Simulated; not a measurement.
U55+, 37 electrons, occupied as [Kr] 5s1 (not the ground configuration).

Calculated with a radial shooting solver on a logarithmic mesh with Libxc functionals: scalar-relativistic Kohn-Sham, PBEsol, spin-polarised, spherical densities, finite nucleus; open shells are filled with parallel spins first (spin-orbit coupling, left out, can overturn this in heavy ions); Fermi nuclear charge, rms radius 5.8571 fm.

Energy parts (hartree):
part                       energy
total                 -25589.2651
kinetic                30453.6016
electron-nucleus      -60367.0771
Hartree                 4664.1245
exchange-correlation    -339.9141

Orbitals (lengths in bohr, moments of r in powers of bohr; r(max) is where P^2 peaks):
| orbital | occ. | eigenvalue (hartree) | r(max) |
|---|---|---|---|
| 1s up | 1 | -4371.573 | 0.008134 |
| 1s down | 1 | -4371.544 | 0.008134 |
| 2s up | 1 | -909.1027 | 0.04832 |
| 2s down | 1 | -909.0848 | 0.04832 |
| 2p up | 3 | -775.0597 | 0.04126 |
| 2p down | 3 | -775.0428 | 0.04126 |
| 3s up | 1 | -309.2832 | 0.1359 |
| 3s down | 1 | -309.2611 | 0.1359 |
| 3p up | 3 | -271.7107 | 0.1382 |
| 3p down | 3 | -271.6878 | 0.1382 |
| 3d up | 5 | -240.1790 | 0.1125 |
| 3d down | 5 | -240.1579 | 0.1125 |
| 4s up | 1 | -146.1223 | 0.2880 |
| 4s down | 1 | -146.0659 | 0.2880 |
| 4p up | 3 | -132.2145 | 0.3019 |
| 4p down | 3 | -132.1501 | 0.3018 |
| 4d up | 0 | -119.6799 | 0.2954 |
| 4d down | 0 | -119.6124 | 0.2954 |
| 5s up | 1 | -84.68102 | 0.5116 |
| 5s down | 0 | -84.43333 | 0.5113 |
| 5p up | 0 | -78.26534 | 0.5381 |
| 5p down | 0 | -78.01545 | 0.5379 |

The highest occupied level is 5s up at -2304.3 eV. The configuration is held as typed, so some empty levels lie below it. The spin density at the nucleus is 15174 e/bohr^3 (1s 43, 2s 11, 3s -2, 4s -20, 5s 15143). Spin moment in Bohr magnetons: 1. Summed over all electrons, <r^2> = 1.544 bohr^2, which gives a Langevin (diamagnetic) susceptibility term of -1.22 x 10^-6 cm^3/mol.

Timing: the run behind this took 0.25 s of wall time on one thread (processor not recorded).
